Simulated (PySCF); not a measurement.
Geometry (Å), X unknown:
```csv
atom,x,y,z
X1,-0.01,0.00,0.00
C2,2.00,-0.01,-0.03
N3,3.17,-0.01,-0.05
C4,0.00,1.96,0.00
N5,0.01,3.12,0.00
C6,0.02,4.52,0.00
H7,-0.09,4.89,1.02
H8,-0.81,4.90,-0.61
H9,0.97,4.88,-0.42
C10,-2.02,0.01,0.04
N11,-3.19,0.01,0.06
C12,-0.01,-1.96,0.00
N13,-0.02,-3.12,0.01
C14,-0.01,-4.52,0.01
H15,-0.08,-4.89,-1.02
H16,-0.87,-4.89,0.59
H17,0.92,-4.89,0.47
```

Total charge 0, multiplicity 1, PBE0-D3(BJ)/def2-SVP geometry.

GIAO shieldings of the other atoms, PBE0, x2c-TZVPall-2c with free s on X and pcSseg-1 elsewhere, two-component X2C with screened spin–orbit coupling, gas phase (PySCF).

```
               atoms  spin-free (ppm)  with spin–orbit (ppm)
              N3/N11            -88.4                  -88.5
              N5/N13             89.3                   88.4
              C2/C10             52.2                   71.0
              C4/C12             32.8                   50.1
              C6/C14            156.8                  157.2
H7/H8/H9/H15/H16/H17            27.83                  27.81
```

The difference holds spin–orbit coupling.

Task: What is X, and roughly what is its own shielding with spin–orbit coupling?

Result: X is platinum (Pt); σ = 8071 ppm at X1. The compound is trans-Pt(CN)2(CNMe)2 (SMILES C[N+]#[C-]->[Pt]([C]#N)([C]#N)<-[C-]#[N+]C).

Of two timed runs behind this (inputs of 17 atoms), the shorter took 4.9 min of wall time and the longer 21 min, on one thread of Arm Neoverse V1. The hosts were shared with other jobs.
